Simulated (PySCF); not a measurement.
**Ionisation energy of Es⁵⁸⁺ by level of theory**

Es⁵⁸⁺ [Kr] 4d5 (6S) → Es⁵⁹⁺ [Kr] 4d4 (5D), as a difference of total energies. Calculation: PySCF 2.14, in an even-tempered Gaussian basis (18 s from 8.6 bohr⁻², ratio 2.5; 14 p from 11 bohr⁻², ratio 2.5; 8 d from 11 bohr⁻², ratio 2.5; 4 f from 49 bohr⁻², ratio 2.7; 3 g from 74 bohr⁻², ratio 2.7); scalar relativity by spin-free X2C-1e. Correlated levels: outer shells: [Ar] 3d10 frozen; virtual orbitals above 40 to 60 times the deepest correlated orbital energy dropped. The calculations carry no spin-orbit coupling.

```tsv
method	ionisation energy (eV)
UHF	3744.6
LDA	3743.6
PBE	3743.8
PBE0	3744.5
r2SCAN	3745.4
MP2 (outer shells)	3744.5
SCS-MP2 (outer shells)	3744.2
```

Spin-orbit coupling is strong in these open shells (close to jj coupling). The scalar numbers leave it out and a first-order estimate fails, so it can dominate the gap to the real levels.

Breit and QED terms and the two-electron picture change are absent.

For comparison: 3694 ± 6 eV (theoretical estimate listed by NIST; NIST Atomic Spectra Database, ionization energies).
